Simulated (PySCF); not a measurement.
What settings do to a single point of [Dy(NH2)4]−

The sound run of [Dy(NH2)4]− (singlet in the valence; each metal's 4f electrons, 9 of them, lie in its core potential, out of spins and levels) uses PySCF 2.14.0, RKS PBE, Dy lcecp-1-SVP with ECP55, N def2-SVP, H def2-SVP; non-relativistic Hamiltonian with scalar-relativistic core potentials where named; density fitting; no spin-orbit coupling, grid (50, 194), threshold 1e-8 Eh and 55 cycles, at the relaxed geometry:

```xyz
13

Dy   -0.0001    0.0000    0.0000
N     1.3656    1.3378    1.2034
H     2.2404    1.0011    1.6337
H     1.3386    2.3472    1.4028
N    -1.3660   -1.2033    1.3378
H    -1.3388   -1.4028    2.3473
H    -2.2396   -1.6347    1.0009
N     1.3656   -1.3378   -1.2034
H     1.3386   -2.3472   -1.4028
H     2.2404   -1.0011   -1.6337
N    -1.3660    1.2033   -1.3378
H    -2.2396    1.6347   -1.0009
H    -1.3388    1.4028   -2.3473
```

There Dy1 has a Mulliken charge of 0.37 e and the dipole about the centre of mass is 0.00 D. Each run below changes one thing and starts from free metal ions and neutral atoms unless it says otherwise; with 55 cycles, smearing, a level shift and second-order steps follow where DIIS fails, and their cycles count. Energy shifts count from the sound run. On f atoms grids over 110 angular points are at least (60, 302).

```tsv
change	outcome	cycles	energy shift (eV)	largest force component (eV/Å)	charge on Dy1 (e)	dipole about the centre of mass (D)
start from a density of up to 30 smeared cycles (not counted)	converged	7	0.0000	0.01	0.37	0.00
cycle limit 3	not converged	3	–	–	–	–
N11 put 0.5 Å from Dy1, limit 92 cycles	converged	24	640.77	1990.13	1.12	0.77
all coordinates × 1.12	converged	10	3.38	3.40	0.55	0.00
```

(1) How does the run with this change end: threshold 1e-05?

Unsound on purpose, so not properties of the compound: N11 put 0.5 Å from Dy1, limit 92 cycles.

Forces carry noise of the integration grid, about 0.01 to 0.03 eV/Å.

An lcecp potential fixes the number of 4f electrons, so in runs with it no electron can move into or out of that shell.

Answers

(1) outcome converged, cycles 6, energy shift (eV) 0.0000, largest force component (eV/Å) 0.01, charge on Dy1 (e) 0.37, dipole about the centre of mass (D) 0.00.

Time and hardware: 7 timed runs behind this (inputs of 13 atoms; 1 unconverged or failed) lasted 2 s to 3.5 min of wall time each (median 8.2 s), on 2 threads of Arm Neoverse V1. The hosts were shared with other jobs.
